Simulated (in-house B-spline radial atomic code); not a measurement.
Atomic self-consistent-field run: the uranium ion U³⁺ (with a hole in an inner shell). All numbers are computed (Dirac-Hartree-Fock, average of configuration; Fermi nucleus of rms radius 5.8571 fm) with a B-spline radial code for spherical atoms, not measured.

Command:
```bash
python run_scf.py task.json out
```
Settings (nuclear radius in fm, mass in u):
```
Z                92
configuration    1s2 2s1 2p6 3s2 3p6 3d10 4s2 4p6 4d10 4f14 5s2 5p6 5d10 5f4 6s2 6p6
hamiltonian      dirac
method           hf
spin_polarised   False
nucleus          fermi
rms_radius       5.8571
atomic_mass      238.05079
speed_of_light   137.035999084
```

Output (hartree, bohr):
```
 radial grid: 77 intervals, B-splines of order 8, outer radius 51.8919 bohr

 iter        energy (Eh)    residual
    1      -27235.639746    1.25e+00
    2      -27243.003345    3.39e-01
    3      -27247.191362    1.04e-01
    4      -27247.432405    3.40e-02
    5      -27247.452278    1.10e-02
    6      -27247.455944    3.47e-03
    7      -27247.456335    4.77e-04
    8      -27247.456343    2.12e-04
    9      -27247.456344    2.14e-05
   10      -27247.456344    1.86e-06
   11      -27247.456344    4.77e-08

 total energy                    -27247.45634
 kinetic                           33054.1109
 electron-nucleus                 -70011.8532
 electron-electron                  9710.2860

 first-order corrections (not in the total)
   Gaunt                            39.6479
   retardation                      -4.2096
   frequency dependence             -1.0409
   self-energy                      31.8266
   Uehling                          -7.9205
   Wichmann-Kroll                    0.4232
   recoil                            0.0352

 orbital      occ     eigenvalue          <r>       <r^2>       <1/r>       r_max    small
 1s1/2      2.000     -4295.9871     0.013658 0.000262032     122.416    0.008131  1.27e-01
 2s1/2      1.000      -817.8988    0.0564971  0.00385683     31.0212     0.04848  3.01e-02
 2p1/2      2.000      -787.9790    0.0456343  0.00264054     31.0092     0.03458  3.03e-02
 2p3/2      4.000      -645.7790    0.0557745  0.00379126     22.8666     0.04344  2.57e-02
 3s1/2      2.000      -211.2289     0.146036   0.0245915     11.4238      0.1363  1.06e-02
 3p1/2      2.000      -198.4044     0.137107   0.0220481     11.2818      0.1259  1.04e-02
 3p3/2      4.000      -164.9643     0.155187   0.0280248     9.12499      0.1434  9.07e-03
 3d3/2      4.000      -144.2907     0.133585   0.0209412      9.0286        0.11  8.96e-03
 3d5/2      6.000      -137.4300     0.138976   0.0225404     8.58759      0.1147  8.62e-03
 4s1/2      2.000       -56.5354     0.316927    0.113476      4.8833      0.3026  3.81e-03
 4p1/2      2.000       -50.5323     0.314732    0.112796     4.77025      0.2981  3.70e-03
 4p3/2      4.000       -41.6447     0.349252     0.13858     4.05138      0.3311  3.22e-03
 4d3/2      4.000       -31.8746     0.344874    0.137018     3.87575      0.3181  3.01e-03
 4d5/2      6.000       -30.1959     0.355468    0.145329     3.72158      0.3279  2.88e-03
 4f5/2      6.000       -17.0787     0.343488    0.137861     3.45616      0.2784  2.53e-03
 4f7/2      8.000       -16.6349     0.348755    0.141965      3.3974      0.2828  2.48e-03
 5s1/2      2.000       -13.8296     0.662863    0.490659      2.1465      0.6287  1.20e-03
 5p1/2      2.000       -11.3626     0.687853    0.530798     2.03929      0.6453  1.11e-03
 5p3/2      4.000        -9.2432     0.761167    0.649672     1.77888      0.7123  9.41e-04
 5d3/2      4.000        -5.4459     0.848999     0.81834     1.56173      0.7662  7.53e-04
 5d5/2      6.000        -5.1143      0.87624    0.871436     1.50311      0.7895  7.11e-04
 5f5/2      1.714        -1.2496      1.30296     2.04157      1.0079       1.001  3.44e-04
 5f7/2      2.286        -1.2156      1.33302     2.13987    0.984803       1.019  3.30e-04
 6s1/2      2.000        -3.0070      1.47078      2.4141     0.90085       1.346  2.86e-04
 6p1/2      2.000        -2.1972      1.61292     2.91431    0.814046       1.455  2.39e-04
 6p3/2      4.000        -1.8154      1.81679      3.6939    0.706328       1.631  1.88e-04
```

Run time, properties included: 1.3 s on 1 thread of Intel(R) Xeon(R) 6975P-C (shared host).

For the Dirac Hamiltonian the kinetic term is c α·p + (β - 1)c².
